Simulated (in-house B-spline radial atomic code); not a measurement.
Spin-orbit splittings of orbital energies (j = l + 1/2 less j = l - 1/2) and ratios of mean radii (lower j over upper j) along the 71-electron series, configuration [Xe] 4f14 5d3. Computed with a radial B-spline atomic code at the basis-set limit: Dirac-Hartree-Fock, average of the configuration, finite nuclei.

```tsv
ion	Z	splitting of 5p (eV)	radius ratio of 5p	splitting of 4f (eV)	radius ratio of 4f	splitting of 5d (eV)	radius ratio of 5d
Fr16+	87	41.828	0.92473	7.9183	0.98652	6.7111	0.97868
Ra17+	88	45.66	0.92358	8.5515	0.98637	7.412	0.97849
Ac18+	89	49.751	0.92236	9.2205	0.9862	8.156	0.97828
Th19+	90	54.109	0.92106	9.9264	0.98601	8.9448	0.97805
Pa20+	91	58.755	0.91969	10.67	0.98582	9.7801	0.9778
U21+	92	63.696	0.91826	11.454	0.98561	10.664	0.97754
Np22+	93	68.956	0.91676	12.278	0.9854	11.597	0.97725
Pu23+	94	?	?	?	?	?	?
Am24+	95	80.482	0.91357	14.055	0.98494	13.621	0.97665
Cm25+	96	?	?	?	?	?	?
Bk26+	97	93.487	0.91012	16.011	0.98445	15.867	0.97599
Cf27+	98	100.59	0.9083	17.06	0.9842	17.078	0.97565
Es28+	99	?	?	?	?	?	?
Fm29+	100	116.11	0.90447	19.306	0.98367	19.686	0.97493
Md30+	101	124.57	0.90246	20.506	0.98339	21.087	0.97455
No31+	102	133.54	0.90037	21.76	0.98311	22.556	0.97416
```

Question: Fill in the row of Pu23+.

Answer: splitting of 5p (eV): 74.543; radius ratio of 5p: 0.9152; splitting of 4f (eV): 13.145; radius ratio of 4f: 0.98518; splitting of 5d (eV): 12.582; radius ratio of 5d: 0.97696.

Question: Fill in the row of Cm25+.

Answer: splitting of 5p (eV): 86.792; radius ratio of 5p: 0.91188; splitting of 4f (eV): 15.01; radius ratio of 4f: 0.9847; splitting of 5d (eV): 14.715; radius ratio of 5d: 0.97633.

Question: Fill in the row of Es28+.

Answer: splitting of 5p (eV): 108.12; radius ratio of 5p: 0.90642; splitting of 4f (eV): 18.157; radius ratio of 4f: 0.98394; splitting of 5d (eV): 18.351; radius ratio of 5d: 0.97529.

Question: With what power of Z does the column «splitting of 4f (eV)» change over this range?

Answer: A fit of the logarithm of its size against log Z from Z = 87 to 102 has slope 6.35. An unscreened hydrogenic electron would give 4 at low Z; screening and relativity both raise the apparent power.

Timing: 16 timed runs behind this needed 1 to 2 s of wall time each (median 1.2 s), on one thread (processor not recorded).
